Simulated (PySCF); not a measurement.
**Electrostatic potential from atomic charges**

Species: `[BH3-]C(C)C`, charge -1. Coordinates (PBE0-D3(BJ)/def2-SVP, Å) and charges (e) from the PBE0/pcSseg-1 density (PySCF):

```json
{"atom": "B1", "x": "-0.092", "y": "1.494", "z": "-0.812", "Mulliken": "-0.0156", "IAO": "-0.4894", "Hirshfeld": "-0.1881", "ESP-fitted": "-0.2341"}
{"atom": "C2", "x": "-0.057", "y": "0.127", "z": "0.107", "Mulliken": "-0.4103", "IAO": "-0.1848", "Hirshfeld": "-0.1006", "ESP-fitted": "+0.6024"}
{"atom": "C3", "x": "1.174", "y": "-0.726", "z": "-0.184", "Mulliken": "-0.2456", "IAO": "-0.3855", "Hirshfeld": "-0.1339", "ESP-fitted": "-0.4668"}
{"atom": "C4", "x": "-1.321", "y": "-0.709", "z": "-0.062", "Mulliken": "-0.2455", "IAO": "-0.3855", "Hirshfeld": "-0.1339", "ESP-fitted": "-0.4508"}
{"atom": "H5", "x": "0.943", "y": "2.176", "z": "-0.625", "Mulliken": "-0.1808", "IAO": "-0.0812", "Hirshfeld": "-0.1618", "ESP-fitted": "-0.2187"}
{"atom": "H6", "x": "-0.153", "y": "1.179", "z": "-2.027", "Mulliken": "-0.1821", "IAO": "-0.0850", "Hirshfeld": "-0.1601", "ESP-fitted": "-0.2069"}
{"atom": "H7", "x": "-1.096", "y": "2.190", "z": "-0.527", "Mulliken": "-0.1807", "IAO": "-0.0812", "Hirshfeld": "-0.1618", "ESP-fitted": "-0.2211"}
{"atom": "H8", "x": "-0.002", "y": "0.427", "z": "1.176", "Mulliken": "+0.0570", "IAO": "+0.0846", "Hirshfeld": "-0.0048", "ESP-fitted": "-0.1466"}
{"atom": "H9", "x": "2.101", "y": "-0.151", "z": "-0.021", "Mulliken": "+0.0855", "IAO": "+0.1158", "Hirshfeld": "+0.0151", "ESP-fitted": "+0.0691"}
{"atom": "H10", "x": "1.180", "y": "-1.037", "z": "-1.246", "Mulliken": "+0.0746", "IAO": "+0.1091", "Hirshfeld": "+0.0126", "ESP-fitted": "+0.0771"}
{"atom": "H11", "x": "1.235", "y": "-1.651", "z": "0.429", "Mulliken": "+0.0418", "IAO": "+0.0790", "Hirshfeld": "-0.0054", "ESP-fitted": "+0.0308"}
{"atom": "H12", "x": "-1.334", "y": "-1.634", "z": "0.554", "Mulliken": "+0.0417", "IAO": "+0.0790", "Hirshfeld": "-0.0054", "ESP-fitted": "+0.0260"}
{"atom": "H13", "x": "-2.220", "y": "-0.122", "z": "0.192", "Mulliken": "+0.0855", "IAO": "+0.1158", "Hirshfeld": "+0.0151", "ESP-fitted": "+0.0665"}
{"atom": "H14", "x": "-1.436", "y": "-1.019", "z": "-1.118", "Mulliken": "+0.0746", "IAO": "+0.1091", "Hirshfeld": "+0.0126", "ESP-fitted": "+0.0732"}
```

Points outside the species (Å): A (-1.3, 3.0, 4.0); B (3.9, -2.0, 0.4); C (2.0, -1.5, -8.3); D (-1.1, -1.7, 3.9).

Question: Find the potential V = 14.3996 V·Å × Σ q/r of each set of charges at these points.

Answer: In volts:

```csv
point,nearest atom,distance (Å),Mulliken,IAO,Hirshfeld,ESP-fitted
A,H8,4.03,-2.756,-2.732,-2.702,-2.670
B,H9,2.61,-2.825,-2.791,-2.865,-2.863
C,H10,7.12,-1.704,-1.719,-1.717,-1.717
D,H12,3.35,-2.777,-2.673,-2.689,-2.610
```

Question: How far are the other sets from the ESP-fitted one at these points?

Answer: Root-mean-square difference: Hirshfeld 0.043 V, IAO 0.057 V, Mulliken 0.096 V. The ESP scheme fits charges at the nuclei, held to the total charge, to the electrostatic potential on points at 1.4 to 2.0 times the van der Waals radii.

Question: What energy would a point charge of -2 e have at B in the field of the ESP charges, leaving out polarisation?

Answer: +5.727 eV = +552.6 kJ/mol, a repulsion. The total charge alone, placed at the mean of the coordinates, would give +6.367 eV.

Geometry: PBE0-D3(BJ)/def2-SVP; no solvent, vibrations or thermal averaging. The pcSseg-1 basis has no diffuse functions, a weakness for an anion.

The run behind these numbers computed NMR shieldings as well. On an x86-64 server with one thread, on a shared host, this took 7.9 s.
